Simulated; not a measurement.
`[CH3][AlH][CH]=O` + `C[SeH]` → `[CH3][AlH][Se]C` + `C=O`  (ligand exchange at the Al–C bond)

Isolated molecules relaxed with PBE0-D4/def2-TZVP; ΔE leaves out vibrations. CCSD(T)/CBS adds triple-zeta CCSD(T) − MP2 to the extrapolated MP2 energy (def2 sets, frozen cores). This one scheme is used for every species. DFT in def2-TZVPP. For Se outer-core shells are correlated without core-valence functions, which leaves a few kJ/mol of doubt a bond. Scalar relativity is left out up to krypton. One conformer a species, not always the lowest.

```tsv
level	ΔE (kJ/mol)
r2SCANh	-145.1
HF/def2-SVP	-143.8
CCSD(T)/def2-TZVPP	-142.7
SCS-MP2/def2-QZVPP	-145.5
```

Problem. What does CCSD(T)/CBS give? (Estimate.)

Solution. Computed: -144.5 kJ/mol. The listed levels differ from it by -0.6, 0.7, 1.8, -1.0 kJ/mol.

Largest T1 diagnostic among the species: 0.015.

From PBE to PBE0 (25 % exact exchange), in def2-TZVPP and without D4, ΔE moves by −5.5 kJ/mol. Leaving LDA and LC-ωPBE aside and taking each functional with its dispersion term where it has one, the values, not all of them listed here, spread over 14.0 kJ/mol, from r2SCAN0-D4 to BLYP-D4.

CCSD(T)/CBS has its own doubt, a few kJ/mol and more with outer-core shells, so smaller differences from it don't rank the levels.

Wall times of runs on species here (4 to 11 atoms): BLYP-D4/def2-TZVPP single point (4 runs), 0.35 to 2.9 s each; PBE0-D4/def2-TZVP vibrational analysis (4 runs), 4 s to 2.9 min each. They ran on 2 to 4 threads of Arm Neoverse V1 (where recorded). Some hosts were shared, and the program was a development build.
